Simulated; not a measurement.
Values are calculated unless marked as measured or tabulated.
Species: the niobium ion Nb20+. Configuration: [Ar] 3d3. Code: a radial shooting solver on a logarithmic mesh with Libxc functionals. Model: Dirac Kohn-Sham, PBE, spin-unpolarised, spherical densities, point nucleus; open shells are shared between the two j in proportion to 2j + 1.

Radial electron density D(r) = 4 pi r^2 rho(r):

r (bohr),D(r) (e/bohr)
0.002982,5.249
0.003336,6.314
0.003731,7.569
0.004173,9.038
0.00463,10.62
0.005179,12.57
0.005793,14.80
0.006479,17.32
0.007247,20.15
0.008106,23.26
0.009067,26.63
0.01014,30.21
0.01125,33.66
0.01259,37.41
0.01408,41.07
0.01575,44.48
0.01761,47.47
0.0197,49.85
0.02204,51.46
0.02465,52.20
0.02735,52.06
0.03059,51.10
0.03421,49.48
0.03827,47.53
0.0428,45.71
0.04788,44.51
0.05355,44.42
0.0599,45.74
0.06646,48.28
0.07434,52.13
0.08315,56.46
0.093,60.28
0.104,62.47
0.1164,62.11
0.1301,58.78
0.1456,52.78
0.1615,45.76
0.1807,38.17
0.2021,32.18
0.226,28.99
0.2528,28.82
0.2828,30.71
0.3163,32.94
0.3538,33.65
0.3925,31.93
0.4391,27.43
0.4911,21.09
0.5493,14.39
0.6144,8.628
0.6872,4.504
0.7686,2.022
0.8597,0.7694
0.954,0.2663
1.067,0.06990
1.193,0.01470
1.335,0.002423

D(r) has 3 maxima, at r = 0.0254, 0.108, 0.345 bohr, and minima at 0.0510, 0.241 bohr, inside which lie 2.05, 10.85 electrons.

Time and hardware: the calculation behind this took 0.07 s (wall time) on one thread of Arm Neoverse V2. The host was shared with other jobs.
